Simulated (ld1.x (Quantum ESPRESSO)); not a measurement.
# H (Z = 1): TM pseudisation with LDA (PZ), non-relativistic reference atom.

The input file (ld1.x (Quantum ESPRESSO) 7.5):

```
&input
   title='H', zed=1., rel=0, dft='PZ', iswitch=3,
   config='1s1 2p-2',
   nld=2, rlderiv=0.95, eminld=-2.0, emaxld=5.0, deld=0.02
 /
 &inputp
   pseudotype=2, tm=.true., lloc=1,
   nlcc=.false.,
   file_pseudopw='H.UPF', file_wfcaegen='ae.wfc', file_wfcncgen='nc.wfc', file_beta='beta', file_chi='chi'
 /
2
1S  1  0   1.00   0.00  0.85  0.85  0.0
2P  2  1  -2.00   0.05  0.70  0.70  0.0
 &test
   configts(1)='1s1'
 /
```

Command:

```bash
ld1.x < H.in > H.out
```

The program printed (shortened: banner, matrices, multipoles, cross overlaps and the repeated all-electron block are left out):

```
Program LD1 v.7.5
     --------------------------- All-electron run ----------------------------

     H

     atomic number is  1.00
     dft =PZ   lsd =0 sic =0 latt =0  beta=0.20 tr2=1.0E-14
     Exchange-correlation= PZ
                           (   1   1   0   0   0   0   0)
     mesh = 929 r(mesh) =  99.48432 a.u. xmin = -7.00 dx = 0.01250
     1 Ry =  13.60569312 eV

     n l     nl                  e(Ry)          e(Ha)          e(eV)
     1 0     1S 1( 1.00)        -0.4673        -0.2337        -6.3583

     final scf error:  5.8E-15 reached in  16 iterations

     Etot =      -0.891787 Ry,      -0.445894 Ha,     -12.133381 eV

     Ekin =       0.849662 Ry,       0.424831 Ha,      11.560243 eV
     Encl =      -1.841588 Ry,      -0.920794 Ha,     -25.056076 eV
     Eh   =       0.565562 Ry,       0.282781 Ha,       7.694865 eV
     Exc  =      -0.465424 Ry,      -0.232712 Ha,      -6.332414 eV

     normalization and overlap integrals

     s(1S/1S) =  1.000000  <r> =   1.6733  <r2> =    3.8158  r(max) =   1.0513

     ------------------------ End of All-electron run ------------------------

     --------------------- Generating NC pseudopotential ---------------------

      Generating local pot.: lloc=1, matching radius rcloc =   0.7000

      Wfc   1S  rcut= 0.839  Using Troullier-Martins method

     ------------------- End of pseudopotential generation -------------------

     Computing logarithmic derivative in   0.94532
     Computing logarithmic derivative in   0.94532
     Computing the partial wave expansion
     R is outside the sphere for l=    0 j= 0.00
       no projector for channel:   1

     ---------------------- Testing the pseudopotential ----------------------

     H

     atomic number is  1.00   valence charge is  1.00
     dft =PZ   lsd =0 sic =0 latt =0  beta=0.20 tr2=1.0E-14
     mesh = 929 r(mesh) =  99.48432 xmin = -7.00 dx = 0.01250

     n l     nl             e AE (Ry)        e PS (Ry)    De AE-PS (Ry)
     1 0     1S   1( 1.00)       -0.46732       -0.46732       -0.00000

     eps = 8.6E-15  iter =  3

     Etot =      -0.891787 Ry,      -0.445894 Ha,     -12.133381 eV
     Etotps =    -0.891689 Ry,      -0.445845 Ha,     -12.132050 eV

     Ekin =       0.839916 Ry,       0.419958 Ha,      11.427636 eV
     Encl =      -1.780751 Ry,      -0.890376 Ha,     -24.228353 eV
     Ehrt =       0.565380 Ry,       0.282690 Ha,       7.692387 eV
     Ecxc =      -0.465160 Ry,      -0.232580 Ha,      -6.328824 eV
     Epseu=      -0.051074 Ry,      -0.025537 Ha,      -0.694896 eV

     ---------------------- End of pseudopotential test ----------------------
```

Generation and configuration tests took about 0.24 s on one core of a shared server CPU.

Transferability test of the new file with ld1.x, input:

```
&input
   title='H', zed=1., rel=0, dft='PZ', iswitch=2,
   config='1s1 2p-2'
 /
 &test
   file_pseudo='H.UPF', nconf=4,
   configts(1)='1s1',
   configts(2)='1s0.5',
   configts(3)='1s1', lsdts(3)=1,
   configts(4)='1s0.5', lsdts(4)=1
 /
```

```bash
ld1.x < H.test.in > H.test.out
```

Pseudopotential blocks of its output, shortened (energy terms left out):

```
     ---------------------- Testing the pseudopotential ----------------------

     n l     nl             e AE (Ry)        e PS (Ry)    De AE-PS (Ry)
     1 0     1S   1( 1.00)       -0.46732       -0.46732       -0.00000

     eps = 9.9E-18  iter =  4

     Etot =      -0.891787 Ry,      -0.445894 Ha,     -12.133381 eV
     Etotps =    -0.891689 Ry,      -0.445845 Ha,     -12.132051 eV

     ---------------------- End of pseudopotential test ----------------------

          ---------------------- Testing the pseudopotential ----------------------

     n l     nl             e AE (Ry)        e PS (Ry)    De AE-PS (Ry)
     1 0     1S   1( 0.50)       -0.90668       -0.90660       -0.00009

     eps = 1.3E-17  iter =  4

     Etot =      -0.550405 Ry,      -0.275203 Ha,      -7.488647 eV
     Etotps =    -0.550324 Ry,      -0.275162 Ha,      -7.487541 eV
     dEtot_ae =       0.341382 Ry
     dEtot_ps =       0.341365 Ry,   Delta E=       0.000017 Ry

     ---------------------- End of pseudopotential test ----------------------

          ---------------------- Testing the pseudopotential ----------------------

     n l     nl             e AE (Ry)        e PS (Ry)    De AE-PS (Ry)
     1 0     1S   1( 1.00)       -0.53831       -0.53828       -0.00003
     1 0     1S   2( 0.00)       -0.16665       -0.16683        0.00019

     eps = 1.1E-15  iter =  4

     Etot =      -0.957701 Ry,      -0.478850 Ha,     -13.030185 eV
     Etotps =    -0.957533 Ry,      -0.478767 Ha,     -13.027907 eV
     dEtot_ae =      -0.065914 Ry
     dEtot_ps =      -0.065844 Ry,   Delta E=      -0.000070 Ry

     ---------------------- End of pseudopotential test ----------------------

          ---------------------- Testing the pseudopotential ----------------------

     n l     nl             e AE (Ry)        e PS (Ry)    De AE-PS (Ry)
     1 0     1S   1( 0.50)       -0.98124       -0.98107       -0.00017
     1 0     1S   2( 0.00)       -0.63617       -0.63640        0.00023

     eps = 6.1E-17  iter =  4

     Etot =      -0.578855 Ry,      -0.289427 Ha,      -7.875719 eV
     Etotps =    -0.578732 Ry,      -0.289366 Ha,      -7.874045 eV
     dEtot_ae =       0.312932 Ry
     dEtot_ps =       0.312958 Ry,   Delta E=      -0.000025 Ry

     ---------------------- End of pseudopotential test ----------------------
```
